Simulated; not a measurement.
All-electron atom: Ge IV in [Ar] 3d10 4s1 (the NIST ground configuration). Calculated with a radial shooting solver on a logarithmic mesh with Libxc functionals: scalar-relativistic Kohn-Sham, exchange-only PBE, spin-unpolarised, spherical densities, point nucleus.

Local quantities along the radius. ELF = 1/(1 + alpha^2) is the electron localisation function; alpha = (tau - tau_W)/tau_unif compares the Pauli kinetic energy density with that of the uniform gas. tau is taken from the large components.

r (bohr)	ELF	alpha
0.002666	1.000	0.01876
0.003444	1.000	0.01965
0.004485	1.000	0.02118
0.005839	0.999	0.02361
0.007604	0.999	0.02741
0.009822	0.999	0.03327
0.01279	0.998	0.04327
0.01665	0.996	0.06105
0.02169	0.991	0.09535
0.02801	0.973	0.1651
0.03648	0.902	0.3302
0.0475	0.663	0.7133
0.06185	0.356	1.346
0.07989	0.303	1.516
0.104	0.519	0.9628
0.1355	0.753	0.5731
0.1764	0.788	0.5194
0.2278	0.558	0.8895
0.2967	0.237	1.792
0.3863	0.395	1.239
0.503	0.714	0.6335
0.655	0.770	0.5463
0.8461	0.652	0.7311
1.102	0.362	1.328
1.435	0.158	2.308
1.868	0.147	2.404
2.413	0.247	1.746
3.142	0.346	1.374
4.091	0.281	1.599
5.327	0.086	3.267

On this mesh the ELF has minima near r = 0.070, 0.30, 1.6 bohr, which separate the shells, and maxima near 0.15 (0.79), 0.66 (0.77), 3.1 (0.35).

Self-consistent cycle (total energy in hartree, residual of the potential): 1: -2085.860925, 1e+01; 2: -2092.826472, 5e+00; 3: -2095.138124, 8e-01; 4: -2095.143766, 1e+00; 5: -2095.283443, 2e-01; 6: -2095.288632, 7e-02; 7: -2095.289513, 2e-02; 8: -2095.289575, 2e-03; 9: -2095.289574, 4e-05; 10: -2095.289574, 1e-05; 11: -2095.289574, 8e-06; 12: -2095.289574, 3e-06; 13: -2095.289574, 2e-08; 14: -2095.289574, 7e-09; 15: -2095.289574, 7e-10.

Timing: the run behind this took 0.1 s on one thread (processor not recorded).
